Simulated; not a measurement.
The numbers below are computed, except where a source is named.
Exchange energies: the exact (Fock) value of the Kohn-Sham orbitals and density-functional approximations, in hartree. Species: He [He]; Lu61+ [Ne]; He [He]; Am [Rn] 5f7 7s2. Code: a radial shooting solver on a logarithmic mesh with Libxc functionals. Model: non-relativistic Kohn-Sham, exchange-only PBE, spin-polarised, spherical densities, point nucleus. Every spin shell is full or empty, so the densities are truly spherical. Functionals are evaluated on that one density, not self-consistently.

functional,He,Lu61+,He,Am
exact,-1.00853,-118.907,-1.00853,-454.699
LDA,-0.87171,-109.29,-0.87171,-438.73
B88,-1.0129,-118.44,-1.0129,-454.99
PBE,-1.0016,-117.65,-1.0016,-453.22
RPBE,-1.0194,-118.35,-1.0194,-453.69
B86b,-1.0115,-118.38,-1.0115,-454.67
TPSS,-1.0160,-118.64,-1.0160,-452.60
revTPSS,-1.0151,-117.75,-1.0151,-450.68
SCAN,-1.0161,-119.20,-1.0161,-454.78
MS2,-1.0186,-118.45,-1.0186,-451.67

Cost: 4 timed runs behind this took 0.07 to 0.37 s of wall time each, on one thread (processor not recorded).
